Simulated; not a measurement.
Cost and result up the ladder for Mo2(O2CH)4 (C4H4Mo2O8) (18 atoms). Charge 0, multiplicity 1. Geometry: PBE-D4/def2-SVP.

```xyz
18

Mo   -0.502    0.668    0.638
Mo    0.502   -0.668   -0.637
O    -2.342   -0.264    0.282
C    -2.334   -1.262   -0.516
H    -3.295   -1.780   -0.731
O    -1.269   -1.691   -1.080
O    -0.198   -0.573    2.296
C     0.438   -1.662    2.087
H     0.618   -2.347    2.945
O     0.875   -2.000    0.934
O     1.269    1.690    1.080
C     2.333    1.263    0.515
H     3.294    1.784    0.726
O     2.342    0.263   -0.282
O    -0.875    1.999   -0.933
C    -0.437    1.662   -2.086
H    -0.616    2.347   -2.944
O     0.198    0.572   -2.295
```

The program on 4 threads of Arm Neoverse V1 on a shared host. Times are rough, and most runs start from the orbitals of an earlier one. No level here is sound enough to serve as a yardstick. Binding counts from free atoms at the same level (Mo septet, O triplet, C triplet, H doublet; other spins of the atoms weren't run), without zero-point energy or a counterpoise term.

In the def2 sets Mo takes a core potential; there is no spin–orbit coupling.

Run but left out: HF/STO-3G (restricted singlet, unstable in another Hartree–Fock run and untested here); MP2/def2-SVP (restricted singlet, unstable towards broken spin symmetry).

| level | functions | wall time |
| --- | --- | --- |
| PBE-D4/def2-SVP | 250 | 8.5 s |
| PBE0-D4/def2-SVP | 250 | 15 s |
| PBE-D4/def2-TZVP | 476 | 18 s |
| BLYP-D4/def2-TZVP (with forces) | 476 | 23 s |
| r2SCAN-D4/def2-TZVP | 476 | 32 s |
| PBE0-D4/def2-TZVP | 476 | 40 s |
| r2SCANh-D4/def2-TZVP | 476 | 53 s |

Estimate what each level gives for the binding energy per atom (eV).


| level | binding energy per atom (eV) | remarks |
| --- | --- | --- |
| PBE-D4/def2-SVP | 5.47 | restricted SCF unstable in HF |
| PBE0-D4/def2-SVP | 5.09 | restricted SCF unstable in HF |
| PBE-D4/def2-TZVP | 5.34 | restricted SCF unstable in HF |
| BLYP-D4/def2-TZVP (with forces) | 5.22 | restricted SCF unstable in HF |
| r2SCAN-D4/def2-TZVP | 5.06 | restricted SCF unstable in HF |
| PBE0-D4/def2-TZVP | 4.99 | restricted SCF unstable in HF |
| r2SCANh-D4/def2-TZVP | 4.94 | restricted SCF unstable in HF |
